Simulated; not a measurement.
Species: C4+. Configuration: 2p2 (not the ground configuration). Calculated with a radial shooting solver on a logarithmic mesh with Libxc functionals: scalar-relativistic Kohn-Sham, BLYP, spin-polarised, spherical densities, point nucleus; open shells are filled with parallel spins first.

Unscreened Slater integrals over Kohn-Sham orbitals (hartree). They are taken over the spin-up orbitals. Empty in this configuration: 1s.

integral,value
"F0(2p,2p)",1.0312
"F2(2p,2p)",0.49501
"F0(2p,1s)",1.3875
"G1(2p,1s)",0.28481
"F0(1s,1s)",3.6539

Derived for the open shells (J is the average intra-shell exchange parameter used in DFT+U). 2p: J = F2/5 = 0.09900 hartree; in LS coupling 1D lies 6 F2/25 = 0.1188 hartree above 3P.

Run time: the run behind this needed 0.05 s of wall time on one thread (processor not recorded).
